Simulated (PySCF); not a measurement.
**Ionisation energy of Fm⁵⁶⁺ by level of theory**

Fm⁵⁶⁺ [Kr] 4d8 (3F) → Fm⁵⁷⁺ [Kr] 4d7 (4F), as a difference of total energies. All numbers are calculated (PySCF 2.14, scalar relativity by spin-free X2C-1e, in an even-tempered Gaussian basis (18 s from 8.3 bohr⁻², ratio 2.5; 14 p from 11 bohr⁻², ratio 2.5; 8 d from 11 bohr⁻², ratio 2.5; 4 f from 50 bohr⁻², ratio 2.7; 3 g from 75 bohr⁻², ratio 2.7)). Correlated levels: outer shells: [Ar] 3d10 frozen; virtual orbitals above 40 to 60 times the deepest correlated orbital energy dropped. The calculations carry no spin-orbit coupling.

```tsv
method	ionisation energy (eV)
UHF	3595.7
LDA	3597.7
PBE	3597.8
PBE0	3597.8
r2SCAN	3598.4
MP2 (outer shells)	3596.2
SCS-MP2 (outer shells)	3596.2
```

Spin-orbit coupling is strong in these open shells (close to jj coupling). The scalar numbers leave it out and a first-order estimate fails, so it can dominate the gap to the real levels.

Breit and QED terms and the two-electron picture change are absent.

For comparison: 3561 ± 5 eV (theoretical estimate listed by NIST; NIST Atomic Spectra Database, ionization energies).
